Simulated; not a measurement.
Values are calculated unless marked as measured or tabulated.
Species: Ra6+. Configuration: [Hg] 6p2. Code: a radial shooting solver on a logarithmic mesh with Libxc functionals. Model: scalar-relativistic Kohn-Sham, PBE, spin-polarised, spherical densities, finite nucleus; open shells are filled with parallel spins first (spin-orbit coupling, left out, can overturn this in heavy ions); Fermi nuclear charge, rms radius 5.7211 fm.

Normalised radial functions P(r) = r R(r), r in bohr:

```
   r/bohr * 5p down, o 5d up, + 6s up (the largest magnitude, 1.32, reaches the edge; | marks zero, & curves that meet)
 0.001179                             &+
 0.001373                             &+
 0.001585                             & +
 0.001831                             & +
 0.002131                             & +
 0.002461                             & +
 0.002842                             & +
 0.003283                             o*+
 0.003821                             o*+
 0.004413                             o*+
 0.005097                             o* +
 0.005934                             o* +
 0.006853                             o &
 0.007914                             o &
  0.00914                             o +*
  0.01064                             o +*
  0.01229                             o+  *
  0.01419                             o+   *
  0.01652                             +o   *
  0.01908                            +|o    *
  0.02204                           + |o     *
  0.02545                           + | o    *
  0.02963                          +  | o     *
  0.03421                         +   |  o    *
  0.03951                         +   |   o  *
    0.046                          +  |    &
  0.05312                          +  |  *  o
  0.06135                            +|*     o
  0.07085                          *  |+      o
  0.08249                       *     |  +     o
  0.09526                    *        |   +    o
     0.11                  *          |    +  o
   0.1281                   *         |    +o
   0.1479                      *      |  &
   0.1708                          * o+
   0.1973                        o +  |   *
   0.2297                   o   +     |         *
   0.2652                 o   +       |             *
   0.3063                o     +      |              *
   0.3566                   o      +  |          *
   0.4118                        o    | +*
   0.4756                       *     | o    +
   0.5493             *               |        o +
   0.6395     *                       |          +     o
   0.7385  *                          |      +              o
   0.8529   *                         +                       o
   0.9929       *             +       |                      o
    1.147             *+              |                   o
    1.324          +        *         |              o
    1.529         +             *     |          o
     1.78           +              *  |      o
    2.056               +            *|   o
    2.375                    +        * o
    2.765                        +    *o
    3.193                           + &
    3.687                            +&
    4.258                             &
    4.957                             &
    5.725                             &
```

5p down: eigenvalue -224.51 eV, 3 radial nodes at r = 0.0633, 0.181, 0.434 bohr, <r> = 0.823 bohr, 90 % of the charge inside 1.17 bohr. 5d up: eigenvalue -133.80 eV, 2 radial nodes at r = 0.166, 0.460 bohr, <r> = 0.985 bohr, 90 % of the charge inside 1.44 bohr. 6s up: eigenvalue -95.643 eV, 5 radial nodes at r = 0.0166, 0.0678, 0.174, 0.386, 0.854 bohr, <r> = 1.58 bohr, 90 % of the charge inside 2.21 bohr.

Time and hardware: the run behind this took 0.32 s (wall time) on one thread (processor not recorded).
